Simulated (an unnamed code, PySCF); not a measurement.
B(F)(Cl)(OEt) (C2H5BClFO), SMILES CCOB(F)Cl. Atoms are numbered in the order given.

```xyz
11

B      0.2971    -0.4207     0.7241
F      0.8023    -1.3231     1.5434
Cl     1.2492     1.0378     0.4090
O     -0.8974    -0.6428     0.1780
C     -1.5419     0.2132    -0.7509
C     -1.1180    -0.1010    -2.1666
H     -2.6220     0.0504    -0.6195
H     -1.3243     1.2647    -0.5017
H     -1.3113    -1.1570    -2.4062
H     -1.6771     0.5240    -2.8789
H     -0.0452     0.0995    -2.3061
```

The structure is a stationary point at PBE0-D3(BJ)/def2-SVP. The structure was generated by enumeration, and PubChem lists no compound with its InChIKey, so it may never have been made. The values are those of a single conformer.

Two levels are set side by side: PBE-D3(BJ)/def2-SVP (unnamed code) and PBE0-D3(BJ)/def2-SVP (unnamed code). Each level has its own optimised geometry; the coordinates shown are those of the second. Frequencies come from the Hessian of PySCF at each geometry. Differences are taken from unrounded values.

```json
[
 {"quantity": "mean bond length (Å)", "PBE0-D3(BJ)": "1.285"},
 {"quantity": "bond B1–F2 (Å)", "PBE0-D3(BJ)": "1.319"},
 {"quantity": "bond B1–Cl3 (Å)", "PBE0-D3(BJ)": "1.770"},
 {"quantity": "bond B1–O4 (Å)", "PBE0-D3(BJ)": "1.332"},
 {"quantity": "bond O4–C5 (Å)", "PBE0-D3(BJ)": "1.418"},
 {"quantity": "bond C5–C6 (Å)", "PBE0-D3(BJ)": "1.511"},
 {"quantity": "bond C5–H7 (Å)", "PBE0-D3(BJ)": "1.100"},
 {"quantity": "bond C5–H8 (Å)", "PBE0-D3(BJ)": "1.102"},
 {"quantity": "bond C6–H9 (Å)", "PBE0-D3(BJ)": "1.100"},
 {"quantity": "bond C6–H10 (Å)", "PBE0-D3(BJ)": "1.100"},
 {"quantity": "bond C6–H11 (Å)", "PBE0-D3(BJ)": "1.100"},
 {"quantity": "highest harmonic wavenumber (cm⁻¹)", "PBE0-D3(BJ)": "3171"},
 {"quantity": "mean harmonic wavenumber (cm⁻¹)", "PBE0-D3(BJ)": "1305"},
 {"quantity": "zero-point energy (kcal/mol)", "PBE0-D3(BJ)": "50.39"}
]
```

Question: What does PBE-D3(BJ) give, and how far is it from PBE0-D3(BJ)? (The exact figures need the calculation; the answer reports its results.)

Answer: 
```tsv
quantity	PBE-D3(BJ)	PBE-D3(BJ) minus PBE0-D3(BJ)
mean bond length (Å)	1.296	0.010
bond B1–F2 (Å)	1.332	0.012
bond B1–Cl3 (Å)	1.781	0.011
bond B1–O4 (Å)	1.345	0.013
bond O4–C5 (Å)	1.434	0.016
bond C5–C6 (Å)	1.519	0.009
bond C5–H7 (Å)	1.109	0.009
bond C5–H8 (Å)	1.111	0.009
bond C6–H9 (Å)	1.108	0.008
bond C6–H10 (Å)	1.109	0.008
bond C6–H11 (Å)	1.108	0.008
highest harmonic wavenumber (cm⁻¹)	3080	-91
mean harmonic wavenumber (cm⁻¹)	1262	-44
zero-point energy (kcal/mol)	48.70	-1.69
```

GGA bonds tend to be longer and softer than those of functionals with exact exchange. Differences between two approximate levels are no errors against the true value.
